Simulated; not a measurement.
Ideal-gas functions of C2H4ClNSi, SMILES `C=C1N[SiH]1Cl` at 800 K and 1 bar, from a frequency run at PBE0-D4/def2-TZVP.

Molar mass 105.6 g/mol, point group C1 (symmetry number 1), electronic degeneracy 1, moments of inertia 63.524, 281.528, 307.992 u Å². Harmonic wavenumbers (cm⁻¹, unscaled): 85, 222, 265, 336, 437, 531, 631, 684, 710, 805, 810, 831, 987, 1062, 1198, 1434, 1749, 2284, 3155, 3256, 3632.

Use S(trans) = R[1.5 ln M + 2.5 ln T − 1.1517]; rotational temperatures θ = 24.2544 K / I; S(rot) = R[ln(√π/σ · √(T³/θAθBθC)) + 1.5]; for each mode x = 1.438777 ν̃/T, S = R[x/(eˣ − 1) − ln(1 − e⁻ˣ)] and H = RT x/(eˣ − 1); 1 cm⁻¹ = 0.0119627 kJ/mol; R = 8.31446 J/(mol·K).

Question: By hand: the entropy, in J/(mol·K).

Answer: Translation 187.5. Rotation: θ = 0.3818, 0.0862, 0.0788 K, giving 125.4. Vibration, mode by mode: 23.94, 16.00, 14.55, 12.63, 10.53, 9.01, 7.70, 7.10, 6.82, 5.93, 5.88, 5.71, 4.56, 4.09, 3.37, 2.42, 1.54, 0.71, 0.19, 0.16, 0.09, in all 142.9. Electronic 0.0. Sum 455.8 J/(mol·K).

Question: By hand: H − E and G − E in kJ/mol, counted from the electronic energy.

Answer: Zero-point energy ½ × 25104 × 0.0119627 = 150.2; thermal vibration 58.6; translation, rotation and pV give 4 RT = 26.6. H − E = 235.4 kJ/mol, and G − E = 235.4 − 800 × 455.8/1000 = -129.2 kJ/mol.

Vibration gives 31 % of the entropy, 23.9 J/(mol·K) of it from the mode under 150 cm⁻¹: soft modes count most, and the harmonic formula is weakest for them. The sum counts one conformer and one mirror image; others add a mixing term.

Wall-clock times of runs on this molecule (9 atoms): PBE0-D4/def2-TZVP relaxation, 33 s; PBE0-D4/def2-TZVP vibrational analysis, 2.3 min. They ran on 4 threads of Arm Neoverse V2 (where recorded). Some hosts were shared, so the times are rough. The program was a development build.
